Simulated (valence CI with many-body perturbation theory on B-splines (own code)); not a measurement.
# Rn¹⁵⁺: one-electron terms

Method: configuration interaction combined with many-body perturbation theory (CI+MBPT): three valence electrons over a frozen Dirac-Fock core [Xe] 4f14, radial functions for each j: 9 s, 9 p, 10 d, 8 f, 5 g, 3 h, 1 i, with the one-electron correlation potential Σ1, the two-electron term Σ2, the three-electron term Σ3, Breit, model QED; selected CI, second order for the rest (own B-spline code, finite nucleus).

No measured levels were compared; by estimate terms of the open shell hold to 2 to 4 % of their energy, and close levels can change places. The list stops below the first excitations out of the core. Only levels of the ground parity were solved; by the run's estimate the other parity begins above the list, which can be wrong where configurations are misplaced.

These are the spectroscopic orbitals of the CI (the correlating ones are not listed), shaped by the core and the other valence electrons. h is the expectation value of the core's Dirac-Fock operator, without the valence repulsion; Σ1 is computed up to l = 3 at one energy for each symmetry, that of its lowest orbital but kept below the first core excitation, so for empty shells it is not the orbital's own correlation shift; Breit and QED include the response of the core.

```tsv
Orbital	h (hartree)	Σ1 (cm⁻¹)	Breit (cm⁻¹)	QED (cm⁻¹)	⟨r⟩ (bohr)
6s1/2	-10.365	-13338	1236	1169	1.392
7s1/2	-6.5143	-4768	614	571	2.213
8s1/2	-4.4932	-2381	344	323	3.219
6p1/2	-9.5358	-11528	1892	51.0	1.471
7p1/2	-6.0897	-4499	967	26.8	2.323
8p1/2	-4.2452	-2328	552	15.8	3.364
6p3/2	-9.023	-9077	915	128	1.562
7p3/2	-5.8295	-3768	483	67.9	2.431
8p3/2	-4.0936	-2002	322	40.0	3.492
5d3/2	-13.455	-17165	1484	-325	0.9226
6d3/2	-7.7158	-6486	605	-88.4	1.723
7d3/2	-5.135	-3100	325	-45.3	2.670
5d5/2	-13.22	-16096	658	-195	0.9423
6d5/2	-7.6183	-6379	318	-44.4	1.748
7d5/2	-5.083	-3077	180	-22.2	2.699
5f5/2	-9.6036	-23512	-117	-184	1.149
6f5/2	-6.0879	-6993	-3.7	-73.9	2.053
5f7/2	-9.5625	-21353	-384	-151	1.157
6f7/2	-6.0654	-6606	-129	-59.0	2.062
5g7/2	-6.7549		-153	-40.8	1.527
5g9/2	-6.757		-180	-38.5	1.526
```

Among the shells of the start configuration 5d3, Σ1 is largest in size for 5d3/2, where it is 0.58 % of h.

Lowest root of each symmetry, sizes in configuration state functions:

```json
{"J": "1/2", "Parity": "even", "Roots": "3", "Reference": "37", "Variational": "4633", "Second order": "21023", "Change by selected CI (cm⁻¹)": "-4748", "Change by second order (cm⁻¹)": "-2"}
{"J": "3/2", "Parity": "even", "Roots": "6", "Reference": "64", "Variational": "7931", "Second order": "33298", "Change by selected CI (cm⁻¹)": "-4159", "Change by second order (cm⁻¹)": "-2"}
{"J": "5/2", "Parity": "even", "Roots": "6", "Reference": "74", "Variational": "9740", "Second order": "50492", "Change by selected CI (cm⁻¹)": "-3104", "Change by second order (cm⁻¹)": "-1"}
{"J": "7/2", "Parity": "even", "Roots": "4", "Reference": "66", "Variational": "9244", "Second order": "47466", "Change by selected CI (cm⁻¹)": "-3699", "Change by second order (cm⁻¹)": "-3"}
{"J": "9/2", "Parity": "even", "Roots": "4", "Reference": "53", "Variational": "8892", "Second order": "48791", "Change by selected CI (cm⁻¹)": "-3877", "Change by second order (cm⁻¹)": "-3"}
{"J": "11/2", "Parity": "even", "Roots": "1", "Reference": "31", "Variational": "4766", "Second order": "26277", "Change by selected CI (cm⁻¹)": "-4199", "Change by second order (cm⁻¹)": "-5"}
```

Run time: the calculation behind this took 1.7 min on one thread of Arm Neoverse V1. The host was shared, so the time is rough.
